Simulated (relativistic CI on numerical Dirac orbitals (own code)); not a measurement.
**Slater and spin-orbit integrals, Pu84+**

These numbers are calculated, not measured: Dirac-Coulomb-Breit CI, separate exchange-only KLI orbitals for each configuration, QED by a radiative potential, unscaled Slater integrals (own radial code, finite nucleus).

Slater integrals F^k, G^k are unscaled and averaged over j, outside the closed core 1s2; ζ comes from projecting the Hamiltonian with its Breit term on Σ l·s of the shell.

- 2s²2p⁵3s: ζ(2p) = 2.3377e+07, G^1(2p,3s) = 208590 cm⁻¹; <r>(2p) = 0.04997, <r^2>(2p) = 0.003092, <r>(3s) = 0.1309, <r^2>(3s) = 0.01972 (bohr units).
- 2s²2p⁵3p: ζ(2p) = 2.3377e+07, F^2(2p,3p) = 532470, G^0(2p,3p) = 225350, G^2(2p,3p) = 236090, ζ(3p) = 6.5815e+06 cm⁻¹; <r>(2p) = 0.04999, <r^2>(2p) = 0.003094, <r>(3p) = 0.1312, <r^2>(3p) = 0.0201 (bohr units).
- 2s²2p⁵3d: ζ(2p) = 2.3396e+07, F^2(2p,3d) = 658480, G^1(2p,3d) = 609960, G^3(2p,3d) = 351920, ζ(3d) = 852280 cm⁻¹; <r>(2p) = 0.04998, <r^2>(2p) = 0.003093, <r>(3d) = 0.1176, <r^2>(3d) = 0.01591 (bohr units).

Averages of the first 10 configurations, taken without configuration mixing, which lowers the lowest level and can move excited configurations by several eV; other configurations of the list can lie among them:

```csv
Configuration,Parity,States,Average energy above the lowest level (eV)
2s²2p⁶,even,1,1.6
2s²2p⁵3s,odd,12,14848.5
2s²2p⁵3p,even,36,15886.3
2s²2p⁵3d,odd,60,16676.3
2s2p⁶3s,even,4,18476.5
2s2p⁶3p,odd,12,19504.9
2s2p⁶3d,even,20,20295.3
2s²2p⁵4s,odd,12,20859.5
2s²2p⁵4p,even,36,21284.6
2s²2p⁵4d,odd,60,21605.1
```

The run behind this took 1.3 s (wall time) on one thread (processor not recorded).
